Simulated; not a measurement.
C3H15Si3Yb⁻, that is Yb(CH2SiH3)3 with one electron more. Charge -1, multiplicity 3. Geometry r2SCAN-D4/def2-SVP, that of the neutral doublet; atoms count from 1.

Cartesian coordinates in Å:
```
Yb 0.027 -0.490 0.248
C -2.300 -0.704 -0.226
Si -1.927 -0.873 -2.018
H -2.907 -1.517 0.204
H -2.722 0.278 0.056
H -0.397 -0.605 -2.092
H -2.041 -2.273 -2.527
H -2.480 0.092 -3.012
C 2.216 -1.402 0.526
Si 1.820 -1.852 2.261
H 2.521 -2.246 -0.115
H 2.936 -0.570 0.424
H 2.554 -1.185 3.377
H 0.369 -1.321 2.452
H 1.668 -3.313 2.530
C 0.257 1.792 0.621
Si -0.021 2.811 -0.905
H -0.483 2.094 1.392
H 1.264 2.011 1.031
H 0.974 2.445 -1.974
H -1.379 2.520 -1.488
H 0.053 4.307 -0.763
```

In the def2 sets Yb takes a core potential; there is no spin–orbit coupling. With an open 4f shell the SCF may have ended on a state above the lowest. The highest occupied level of the charge -1 triplet lies above zero (up to 1.11 eV). By energy differences its removal costs 0.15 eV (vertical, to the charge 0 doublet, at PBE0-D4/def2-TZVP), and other spins of that charge weren't run; self-interaction error and the lack of diffuse functions both raise the level. At PBE0-D4/def2-TZVP a singlet of charge -1 lies 1.54 eV below the triplet at the same geometry.

Q: Estimate the Mulliken populations from the PBE0/def2-TZVP orbitals of the program.

A: 
```json
{"atom": "Yb1", "charge (e)": "0.33", "spin (α − β)": "1.94", "d electrons": "11.11"}
{"atom": "C2", "charge (e)": "-0.59", "spin (α − β)": "-0.04", "d electrons": "–"}
{"atom": "Si3", "charge (e)": "0.09", "spin (α − β)": "0.08", "d electrons": "–"}
{"atom": "H4", "charge (e)": "0.14", "spin (α − β)": "-0.01", "d electrons": "–"}
{"atom": "H5", "charge (e)": "0.13", "spin (α − β)": "0.00", "d electrons": "–"}
{"atom": "H6", "charge (e)": "0.00", "spin (α − β)": "-0.01", "d electrons": "–"}
{"atom": "H7", "charge (e)": "-0.06", "spin (α − β)": "-0.01", "d electrons": "–"}
{"atom": "H8", "charge (e)": "-0.06", "spin (α − β)": "0.00", "d electrons": "–"}
{"atom": "C9", "charge (e)": "-0.64", "spin (α − β)": "-0.03", "d electrons": "–"}
{"atom": "Si10", "charge (e)": "0.11", "spin (α − β)": "0.10", "d electrons": "–"}
{"atom": "H11", "charge (e)": "0.14", "spin (α − β)": "-0.01", "d electrons": "–"}
{"atom": "H12", "charge (e)": "0.12", "spin (α − β)": "0.00", "d electrons": "–"}
{"atom": "H13", "charge (e)": "-0.08", "spin (α − β)": "0.00", "d electrons": "–"}
{"atom": "H14", "charge (e)": "-0.02", "spin (α − β)": "-0.01", "d electrons": "–"}
{"atom": "H15", "charge (e)": "-0.06", "spin (α − β)": "-0.01", "d electrons": "–"}
{"atom": "C16", "charge (e)": "-0.75", "spin (α − β)": "0.00", "d electrons": "–"}
{"atom": "Si17", "charge (e)": "0.14", "spin (α − β)": "0.01", "d electrons": "–"}
{"atom": "H18", "charge (e)": "0.12", "spin (α − β)": "0.01", "d electrons": "–"}
{"atom": "H19", "charge (e)": "0.13", "spin (α − β)": "0.00", "d electrons": "–"}
{"atom": "H20", "charge (e)": "-0.06", "spin (α − β)": "0.00", "d electrons": "–"}
{"atom": "H21", "charge (e)": "-0.05", "spin (α − β)": "0.00", "d electrons": "–"}
{"atom": "H22", "charge (e)": "-0.09", "spin (α − β)": "0.00", "d electrons": "–"}
```
Mulliken values and Mayer orders depend strongly on the basis.

Q: Where does the spin sit?

A: Summed by element: Yb 1.94, C -0.07, Si 0.19, H -0.06, of 2 unpaired in all. Largest on single atoms: Yb1 1.94, Si10 0.10, Si3 0.08.

Q: And the Mayer bond orders between bonded heavy atoms (over 0.3)?

A: Yb1–C2 0.55 (2.39 Å); Yb1–C9 0.57 (2.39 Å); Yb1–C16 0.67 (2.32 Å); C2–Si3 1.14 (1.84 Å); C9–Si10 1.15 (1.84 Å); C16–Si17 1.13 (1.86 Å).
